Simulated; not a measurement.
The gradient vanishes at this geometry of CH5, reached from a start meant as CH5, here in pieces CH3 + H2.

```xyz
6

C      1.2609     0.0000    -0.0164
H      2.3461     0.0000     0.0462
H      0.7176     0.9410    -0.0476
H     -2.5211     0.3758     0.0328
H     -2.5211    -0.3758     0.0327
H      0.7176    -0.9410    -0.0476
```
Charge 0, spin multiplicity 2.

**Question.** Minimum or saddle, according to PBE/def2-TZVP, unrestricted?

**Answer.** Saddle of order 2, 79i, 68i cm⁻¹. Harmonic wavenumbers (cm⁻¹): 79i, 68i, 22, 24, 61, 529, 1356, 1356, 3053, 3231, 3231, 4321. The lowest imaginary mode moves mainly H4, H5. Stepping along it and relaxing lowers the energy by 1.31 kJ/mol: the bonds are kept (pieces CH3 + H2), in a shape that is trigonal planar (that point against this one: another conformation or arrangement), and the point group is then Cs (minimum of the loosely bound pieces). Another start of this set ends 21.25 kJ/mol lower than the final point (CH4 + H, closest contact H···H 3.53 Å; Cs). At the final point <S²> = 0.75. Which piece holds the spin is not read from the run. At the end point: Distances between the pieces and their soft modes are only loosely converged.
